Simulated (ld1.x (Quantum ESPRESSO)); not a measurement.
## Building the PAW potential for beryllium (PBE, scalar-relativistic).

ld1.x (Quantum ESPRESSO) 7.5 was run on this input:

```
&input
   title='Be', zed=4., rel=1, dft='PBE', iswitch=3,
   config='[He] 2s1.5 2p0',
   nld=2, rlderiv=4.85, eminld=-10.0, emaxld=5.0, deld=0.04
 /
 &inputp
   pseudotype=3, lpaw=.true., tm=.true., lloc=-1, rcloc=1.25,
   nlcc=.false.,
   which_augfun='BESSEL', rmatch_augfun=0.65,
   file_pseudopw='Be.UPF', file_wfcaegen='ae.wfc', file_wfcncgen='nc.wfc', file_beta='beta', file_chi='chi', file_wfcusgen='us.wfc'
 /
4
1S  1  0   2.00   0.00  0.65  0.70  0.0
2S  2  0   1.50   0.00  0.65  0.70  0.0
2P  2  1   0.00   0.00  3.70  4.45  0.0
2P  2  1   0.00   1.20  3.70  4.45  0.0
 &test
   configts(1)='1s2 2s1.5 2p0'
 /
```

Command:

```bash
ld1.x < Be.in > Be.out
```

The program printed (shortened: banner, matrices, multipoles, cross overlaps and the repeated all-electron block are left out):

```
Program LD1 v.7.5
     --------------------------- All-electron run ----------------------------

     Be
     scalar relativistic calculation

     atomic number is  4.00
     dft =PBE   lsd =0 sic =0 latt =0  beta=0.20 tr2=1.0E-14
     Exchange-correlation= PBE
                           (   1   4   3   4   0   0   0)
     mesh =1041 r(mesh) = 100.85720 a.u. xmin = -7.00 dx = 0.01250
     1 Ry =  13.60569312 eV, c = 137.03599908

     n l     nl                  e(Ry)          e(Ha)          e(eV)
     1 0     1S 1( 2.00)        -8.2019        -4.1010      -111.5927
     2 0     2S 1( 1.50)        -0.6981        -0.3490        -9.4980
     2 1     2P 1( 0.00)        -0.4167        -0.2083        -5.6694

     final scf error:  3.1E-15 reached in  19 iterations

     Etot =     -28.989532 Ry,     -14.494766 Ha,    -394.422676 eV

     Ekin =      28.873242 Ry,      14.436621 Ha,     392.840474 eV
     Encl =     -65.626671 Ry,     -32.813336 Ha,    -892.896351 eV
     Eh   =      12.987756 Ry,       6.493878 Ha,     176.707418 eV
     Exc  =      -5.223859 Ry,      -2.611929 Ha,     -71.074217 eV

     normalization and overlap integrals

     s(1S/1S) =  1.000000  <r> =   0.4204  <r2> =    0.2411  r(max) =   0.2661
     s(2S/2S) =  1.000000  <r> =   2.4288  <r2> =    7.0014  r(max) =   1.9664
     s(2P/2P) =  1.000000  <r> =   2.6941  <r2> =    8.9931  r(max) =   2.0672

     ------------------------ End of All-electron run ------------------------

     --------------------- Generating PAW atomic setup --------------------

      Generating local potential from pseudized AE potential:
      Matching radius rcloc =   1.2500

      Local pseudo, rcloc= 1.238 Estimated cut-off energy=    14.09 Ry

      Computing core charge for PAW:
      Integrated core pseudo-charge :   0.00
      Wfc-us  1S rcutus= 0.697  Estimated cut-off energy=   102.53 Ry
      Wfc-us  2S rcutus= 0.697  Estimated cut-off energy=   208.55 Ry
      Wfc-us  2P rcutus= 4.431  Estimated cut-off energy=     4.18 Ry
      Wfc-us  2P rcutus= 4.431  Estimated cut-off energy=     5.69 Ry

     Required augmentation: BESSEL   radius:    0.650000
     Suggested rho cutoff for augmentation: 127.18 Ry

     Estimated PAW energy =  -28.989532 Ryd

     ------------------- End of pseudopotential generation -------------------

     Computing logarithmic derivative in   4.86699

       Warning: n=1, l=0 expected 0 nodes, found 1
       Setting wfc to zero for this iteration
       (This warning will only be printed once per wavefunction)

     Computing logarithmic derivative in   4.86699
     Computing the partial wave expansion
     R is outside the sphere for l=    0 j= 0.00
     R is outside the sphere for l=    0 j= 0.00
     R is outside the sphere for l=    1 j= 0.00
     R is outside the sphere for l=    1 j= 0.00

     ---------------------- Testing the pseudopotential ----------------------

     Be
     scalar relativistic calculation

     atomic number is  4.00   valence charge is  4.00
     dft = SLA  PW   PBX  PBC   lsd =0 sic =0 latt =0  beta=0.20 tr2=1.0E-14
     mesh =1041 r(mesh) = 100.85720 xmin = -7.00 dx = 0.01250

     n l     nl             e AE (Ry)        e PS (Ry)    De AE-PS (Ry)
     1 0     1S   1( 2.00)       -8.20191       -8.20184       -0.00007
     2 0     2S   1( 1.50)       -0.69809       -0.69808       -0.00001
     2 1     2P   1( 0.00)       -0.41669       -0.41673        0.00003

     eps = 4.5E-15  iter =  4

     Etot =     -28.989532 Ry,     -14.494766 Ha,    -394.422676 eV
     Etotps =   -28.989526 Ry,     -14.494763 Ha,    -394.422589 eV

     Ekin =      28.873881 Ry,      14.436941 Ha,     392.849164 eV
     Encl =     -65.627404 Ry,     -32.813702 Ha,    -892.906321 eV
     Ehrt =      12.987918 Ry,       6.493959 Ha,     176.709629 eV
     Ecxc =      -5.223921 Ry,      -2.611960 Ha,     -71.075061 eV

     ---------------------- End of pseudopotential test ----------------------
```

Generation and configuration tests took about 1.4 s on one core of a shared server CPU.
